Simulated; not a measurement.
Reactions of `O[SiH](O)O[SiH3]`.

Computed with an electronic-structure code on PBE0-D4/def2-TZVP structures; ΔE is electronic, products minus reactants. CCSD(T)/CBS is the MP2 limit (def2-TZVPP, def2-QZVPP) plus CCSD(T) − MP2 in def2-TZVPP, frozen cores. This one scheme is used for every species. No spin–orbit coupling; open shells (•) take unrestricted orbitals. def2 core potentials past Kr. For As, Cd outer-core shells are correlated without core-valence functions, which leaves a few kJ/mol of doubt a bond. Scalar relativity is left out up to krypton. Each species was taken in one conformer, which may not be the lowest.

(1) Order these by ΔE at CCSD(T)/CBS, lowest first. (An estimate is asked.)
A. `O[SiH](O)O[SiH3]` + `[OH][Cd][O][SiH3]` → `[SiH3][O][Cd][O][SiH3]` + `O[SiH](O)O`
B. `O[SiH](O)O[SiH3]` + `N[AsH2]` → `[SiH3]N[AsH2]` + `O[SiH](O)O`
C. `O[SiH](O)O[SiH3]` + `OC[SiH2]S` → `[SiH3]OC[SiH2]S` + `O[SiH](O)O`
D. `O[SiH](O)O[SiH3]` → `[O][SiH](O)O`• + `[SiH3]`•
E. `O[SiH](O)O[SiH3]` + CH₄ → `C[SiH](O)O[SiH3]` + H₂O
F. `O[SiH](O)O[SiH3]` + `N=C1C[SiH2]1` → `[SiH3]/N=C1\C[SiH2]1` + `O[SiH](O)O`
G. `O[SiH](O)O[SiH3]` → H₂O + `O[Si]O[SiH3]`
H. `O[SiH](O)O[SiH3]` → `OO` + `[SiH]O[SiH3]`

Largest T1 diagnostic: 0.016, for `[OH][Cd][O][SiH3]`.

Answers

(1) A (-0.01 eV), C (+0.17 eV), B (+0.50 eV), F (+0.72 eV), E (+1.21 eV), G (+2.66 eV), D (+5.95 eV), H (+8.02 eV).

Wall-clock times of runs on species here: PBE0-D4/def2-TZVP vibrational analysis (17 runs), 0.8 s to 4.9 min each. They ran on 2 to 4 threads of various AMD EPYC, Arm Neoverse and Intel Xeon processors (where recorded), plus one NVIDIA H100 GPU for one of the runs. Some shared hosts and GPUs; development build.
